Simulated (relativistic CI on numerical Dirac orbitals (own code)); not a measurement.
# What each ingredient does to the levels of Ts78+

Base calculation: Dirac-Coulomb-Breit CI, separate exchange-only KLI orbitals for each configuration, a model potential for QED, unscaled Slater integrals.

Configuration list (outside the closed core [Ar] 3d10): 4s2 4p6 4d3, 4s2 4p6 4d2 4f, 4s2 4p5 4d4, 4s 4p6 4d4, 4s 4p6 4d3 4f, 4s2 4p6 4d 4f 5s, 4s2 4p6 4d2 5s, 4s2 4p6 4d2 5p, 4s2 4p5 4d3 5s, 4s2 4p6 4d2 5d, 4s2 4p6 4d 4f2, 4s2 4p6 4f3, 4s 4p6 4d 4f3, 4s2 4p6 4f2 5s, 4s2 4p6 4f2 5p, 4s2 4p6 4d 5s2, 4s2 4p6 4f 5s2, 4s 4p6 4d 4f 5s2, 4s2 4p6 5s2 5p. Double excitations out of closed p, d and f shells are left out; levels of such configurations are missing from the list, as are those of other unlisted configurations, and high levels can miss mixing partners. These lack a partner that the ground configuration has and come out too high: 4s2 4p5 4d3 5s, 4s2 4p6 4d2 5d.

Variants: (1) P86 correlation estimate; (2) one mean potential for all configurations. Shifts of the energy above 4s2 4p6 4d3 2D_3/2, in eV, for the lowest level and the first level of each name with at least 55 % of one term (blank where a level changes its place among those of its configuration and J or its character, or is not in the variant):

| Level | Base | Δ(1) | Δ(2) |
| --- | --- | --- | --- |
| 4s2 4p6 4d3 2D_3/2 | 0.000 | 0.000 | 0.000 |
| 4s2 4p6 4d3 4F_5/2 | 191.935 | 0.000 | 0.000 |
| 4s2 4p6 4d3 4F_7/2 | 390.264 | 0.000 | 0.000 |
| 4s2 4p6 4d3 2H_11/2 | 401.847 | 0.000 | 0.000 |
| 4s2 4p6 4d3 2F_7/2 | 407.927 | 0.000 | 0.000 |
| 4s2 4p6 4d2 4f 4I°_9/2 | 571.102 | +2.242 | -0.481 |
| 4s2 4p5 4d4 2K°_15/2 | 729.063 | +0.209 | -0.505 |

At this charge energies of transitions that change n are usually good to better than 1 %, and those within a shell (Δn = 0) to a few per cent.

Ionisation energy from the two ground configurations alone: base 6443.33 eV; P86 correlation estimate 6445.52 eV.

LS names give the leading component of a level, which can be under half, so a name can repeat, a term be missing and a line seem to break the LS rules.

Cost: 3 timed runs behind this took 1.4 to 2.1 s of wall time each, on one thread of Intel Xeon Platinum 8375C (Ice Lake). The hosts were shared with other jobs.
